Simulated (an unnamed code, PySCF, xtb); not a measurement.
The same groups moved round the core (propene cyano+silyl). All species are isolated molecules in the gas phase. One relaxed conformer stands for each flexible species; it need not be the lowest. Strings in code marks are SMILES.

Quantity: electronic energy of isomers of C4H7NSi relative to `C/C=C(/[SiH3])C#N`, in kJ/mol. The restricted reference of `C=C(C#N)C[SiH3]`, `C/C(C#N)=C/[SiH3]`, `C/C(C#N)=C\[SiH3]`, `C/C([SiH3])=C/C#N`, `C/C([SiH3])=C\C#N`, `C/C=C(/[SiH3])C#N`, `C/C=C(\[SiH3])C#N`, `N#C/C=C/C[SiH3]` and `N#C/C=C\C[SiH3]` is unstable towards unrestricted orbitals.

Level 1: frozen-core MP2/cc-pVTZ // B3LYP-D3(BJ)/def2-TZVP (unnamed code)
Level 2: SVWN5/6-31G* // B3LYP-D3(BJ)/def2-TZVP (PySCF)
Level 3: HF/STO-3G // B3LYP-D3(BJ)/def2-TZVP (PySCF)
Level 4: GFN2-xTB (xtb)

```json
[
 {"species": "`N#C/C=C\\C[SiH3]`", "level 2": "9.05", "level 3": "15.12", "level 4": "9.42"},
 {"species": "`N#CC/C=C/[SiH3]`", "level 2": "37.63", "level 3": "28.21", "level 4": "29.15"},
 {"species": "`C/C=C(\\[SiH3])C#N`", "level 2": "8.58", "level 3": "5.51", "level 4": "1.89"},
 {"species": "`C=C[C@@H]([SiH3])C#N`", "level 2": "43.0", "level 3": "38.18", "level 4": "22.11"},
 {"species": "`C/C([SiH3])=C/C#N`", "level 2": "11.74", "level 3": "9.27", "level 4": "8.89"},
 {"species": "`C=C(C#N)C[SiH3]`", "level 2": "23.56", "level 3": "21.69", "level 4": "16.68"},
 {"species": "`C/C(C#N)=C/[SiH3]`", "level 2": "12.43", "level 3": "6.59", "level 4": "11.26"},
 {"species": "`N#C/C=C/C[SiH3]`", "level 2": "13.17", "level 3": "14.50", "level 4": "10.58"},
 {"species": "`C/C([SiH3])=C\\C#N`", "level 2": "6.87", "level 3": "7.76", "level 4": "8.07"},
 {"species": "`C/C(C#N)=C\\[SiH3]`", "level 2": "15.30", "level 3": "9.85", "level 4": "10.81"},
 {"species": "`N#CC/C=C\\[SiH3]`", "level 2": "41.36", "level 3": "36.90", "level 4": "29.95"},
 {"species": "`C=C([SiH3])CC#N`", "level 2": "41.74", "level 3": "36.64", "level 4": "29.16"}
]
```

Problem. What does level 1 give for each, and how far do the other levels lie from it on average?

Solution. 
- `N#C/C=C\C[SiH3]`: 7.30
- `N#CC/C=C/[SiH3]`: 27.12
- `C/C=C(\[SiH3])C#N`: 9.62
- `C=C[C@@H]([SiH3])C#N`: 28.07
- `C/C([SiH3])=C/C#N`: 13.94
- `C=C(C#N)C[SiH3]`: 14.75
- `C/C(C#N)=C/[SiH3]`: 9.67
- `N#C/C=C/C[SiH3]`: 12.10
- `C/C([SiH3])=C\C#N`: 8.54
- `C/C(C#N)=C\[SiH3]`: 12.73
- `N#CC/C=C\[SiH3]`: 33.60
- `C=C([SiH3])CC#N`: 30.23
Mean absolute difference from level 1, which has limits of its own, over these rows (drawn at random from the members that have all these levels): level 2 5.54 kJ/mol, level 3 4.47 kJ/mol, level 4 2.92 kJ/mol.
